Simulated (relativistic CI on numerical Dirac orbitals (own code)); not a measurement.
## Line list: Forbidden lines, Es16+

Calculated at this level of theory: Dirac-Coulomb-Breit CI, orbitals from a KLI potential per configuration, model QED, unscaled Slater integrals (own radial code, finite nucleus).

Configurations in the expansion (outside the closed core [Xe] 4f14 5d10): 5f3.6s2, 5f2.6s2.6p, 5f3.6s.6p, 5f5, 5f4.6s, 5f2.6s.6p2, 5f.6s2.6p.6d, 5f2.6s2.5g, 5f2.6s2.6d, 5f.6s2.6p.7s, 5f2.6s2.7s, 5f.6s2.6p2, 6s2.6p3, 5f.6s.6p3, 6s2.5g.6p2, 6s2.6p2.6d, 6s2.6p2.7s. Double excitations out of closed p, d and f shells are left out; levels of such configurations are missing from the list, as are those of other unlisted configurations, and high levels can miss mixing partners.

```tsv
λ vac (nm)	Lower	Upper	Type	A (s⁻¹)	gf	Branching (%)
233.73	5f2.6s2.6p 4I°_9/2 [1]	5f2.6s2.6p 4G°_11/2 [17]	M1	7.80e-01	7.67e-09	2.3
283.59	5f3.6s2 4I°_9/2 [3]	5f3.6s2 2G°_9/2 [21]	M1	1.94e+01	2.34e-07	n/a
286.79	5f2.6s2.6p 2D°_3/2 [4]	5f2.6s2.6p 4D°_1/2 [22]	E2	4.93e-01	1.22e-09	3.3
286.79	5f2.6s2.6p 2D°_3/2 [4]	5f2.6s2.6p 4D°_1/2 [22]	M1	7.25e+00	1.79e-08	48.3
347.62	5f2.6s2.6p 4I°_9/2 [1]	5f2.6s2.6p 4G°_7/2 [9]	M1	3.84e+00	5.57e-08	12.4
350.36	5f2.6s2.6p 4I°_9/2 [1]	5f2.6s2.6p 2G°_9/2 [8]	M1	4.31e+01	7.94e-07	57.1
368.25	5f2.6s2.6p 4G°_5/2 [2]	5f2.6s2.6p 4G°_7/2 [13]	M1	2.58e+02	4.20e-06	93.8
377.90	5f2.6s2.6p 4G°_5/2 [2]	5f2.6s2.6p 4F°_5/2 [11]	M1	6.56e+00	8.42e-08	5.9
401.12	5f2.6s2.6p 4G°_5/2 [6]	5f2.6s2.6p 4D°_1/2 [22]	E2	3.72e-01	1.79e-09	2.5
411.77	5f2.6s2.6p 4I°_9/2 [1]	5f2.6s2.6p 4I°_11/2 [7]	M1	3.18e+02	9.71e-06	97.4
447.11	5f2.6s2.6p 4I°_11/2 [7]	5f2.6s2.6p 2I°_13/2 [19]	M1	2.41e+01	1.01e-06	n/a
450.53	5f2.6s2.6p 4G°_5/2 [2]	5f2.6s2.6p 4G°_7/2 [9]	M1	1.67e+01	4.07e-07	53.7
517.65	5f2.6s2.6p 2D°_3/2 [4]	5f2.6s2.6p 4F°_5/2 [11]	M1	1.03e+02	2.47e-06	92.2
540.56	5f2.6s2.6p 4I°_11/2 [7]	5f2.6s2.6p 4G°_11/2 [17]	M1	3.17e+00	1.67e-07	9.3
544.13	5f3.6s2 4I°_9/2 [3]	5f3.6s2 4I°_11/2 [10]	M1	1.50e+02	7.97e-06	73.7
572.97	5f2.6s2.6p 2G°_7/2 [5]	5f2.6s2.6p 4G°_7/2 [13]	M1	1.08e+01	4.27e-07	3.9
585.41	5f2.6s2.6p 4G°_5/2 [2]	5f2.6s2.6p 4G°_5/2 [6]	M1	8.40e+00	2.59e-07	74.1
586.34	5f2.6s2.6p 2G°_7/2 [5]	5f2.6s2.6p 4G°_9/2 [12]	M1	4.12e+01	2.13e-06	n/a
614.48	5f2.6s2.6p 4I°_9/2 [1]	5f2.6s2.6p 2G°_7/2 [5]	M1	1.98e+00	8.95e-08	97.1
702.13	5f2.6s2.6p 2G°_9/2 [8]	5f2.6s2.6p 4G°_11/2 [17]	M1	1.84e+01	1.63e-06	54.1
800.42	5f2.6s2.6p 2G°_7/2 [5]	5f2.6s2.6p 4G°_7/2 [9]	M1	4.80e+00	3.69e-07	15.4
815.11	5f2.6s2.6p 2G°_7/2 [5]	5f2.6s2.6p 2G°_9/2 [8]	M1	2.06e+01	2.05e-06	27.3
843.54	5f3.6s2 4S°_3/2 [14]	5f3.6s2 4F°_5/2 [18]	M1	9.33e-01	5.97e-08	n/a
1006.2	5f2.6s2.6p 2D°_3/2 [4]	5f2.6s2.6p 4G°_5/2 [6]	M1	2.63e+00	2.40e-07	23.2
1030.7	5f2.6s2.6p 4G°_5/2 [2]	5f2.6s2.6p 2G°_7/2 [5]	M1	5.37e-02	6.84e-09	2.6
1057.6	5f2.6s2.6p 4G°_9/2 [12]	5f2.6s2.6p 4G°_11/2 [17]	M1	9.58e+00	1.93e-06	28.1
1213.4	5f3.6s2 4I°_11/2 [10]	5f3.6s2 4I°_13/2 [15]	M1	6.76e+00	2.09e-06	n/a
1316.3	5f3.6s2 4S°_3/2 [14]	5f3.6s2 4F°_3/2 [16]	M1	2.15e+00	2.24e-07	n/a
1399.8	5f2.6s2.6p 4G°_5/2 [2]	5f2.6s2.6p 2D°_3/2 [4]	E2	3.36e-04	3.95e-11	15.3
1399.8	5f2.6s2.6p 4G°_5/2 [2]	5f2.6s2.6p 2D°_3/2 [4]	M1	1.87e-03	2.19e-10	84.7
1521.7	5f2.6s2.6p 4I°_9/2 [1]	5f2.6s2.6p 4G°_5/2 [2]	E2	4.18e-05	8.71e-12	100.0
1955.5	5f2.6s2.6p 4G°_5/2 [6]	5f2.6s2.6p 4G°_7/2 [9]	M1	1.84e+00	8.45e-07	5.9
2348.6	5f3.6s2 4F°_3/2 [16]	5f3.6s2 4F°_5/2 [18]	M1	1.26e+00	6.25e-07	n/a
```

Terms are leading LS components. Brackets give the number of a level in order of energy, since labels repeat. The list gives strong lines, with weight on those to low levels, among the lowest 200 of 1930 levels, so that lines to higher ones, which can be the strongest, are missing. Levels whose partners in the same complex of configurations lie outside the list can be far off, and so can their lines. Rates are taken at the computed energies, electric ones in the length gauge.

At this charge transitions that keep the count of f electrons are usually good to a few per cent. Terms inside the open d or f shell come out 10 to 20 % too wide with unscaled integrals. Levels that differ in their count of f electrons can be misplaced by several ten thousand cm⁻¹, since the correlation energy of f electrons is missing or only estimated; rates across such gaps can be off by orders of magnitude. The computed lowest level isn't the tabulated ground level, which NIST ASD gives as 5f3 °; for such ions that label comes from theory and may be the wrong one.

LS names give the leading component of a level, which can be under half, so a name can repeat, a term be missing and a line seem to break the LS rules.

Time and hardware: the calculation behind this needed 3.6 s of wall time on one thread of Arm Neoverse N1. The host was shared with other jobs.
